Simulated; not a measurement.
Values are calculated unless marked as measured or tabulated.
Task: All-electron atom: Am65+ in [Ar] 3d10 4s2 (the NIST ground configuration). Level of theory: scalar-relativistic Kohn-Sham, MS2 meta-GGA, spin-polarised, spherical densities, finite nucleus; meta-GGA in the generalised Kohn-Sham scheme; Fermi nuclear charge, rms radius 5.9048 fm (a radial shooting solver on a logarithmic mesh with Libxc functionals). Some entries of the table are withheld. Estimate them.

| orbital | occ. | eigenvalue (eV) | <r> (bohr) | <r^2> (bohr^2) |
|---|---|---|---|---|
| 1s | 2 | -129661.6 | 0.01301 | 0.0002388 |
| 2s | 2 | -27879.70 | 0.05445 | (1) |
| 2p | 6 | -23638.83 | 0.05116 | 0.003210 |
| 3s | 2 | -9970.156 | 0.1383 | 0.02188 |
| 3p | 6 | -8781.004 | 0.1422 | 0.02341 |
| 3d | 10 | -7844.038 | 0.1288 | 0.01925 |
| 4s | 2 | -4945.522 | (2) | 0.08340 |
| 4p | 0 | -4497.480 | 0.2844 | 0.09166 |
| 4d | 0 | -4125.606 | 0.2796 | 0.08946 |
| 4f | 0 | -3837.230 | 0.2532 | 0.07183 |
| 5s | 0 | -2950.937 | 0.4520 | 0.2288 |

Result: 
(1) 2s <r^2> (bohr^2): 0.003534
(2) 4s <r> (bohr): 0.2722

Time and hardware: the run behind this needed 0.12 s on one thread (processor not recorded).
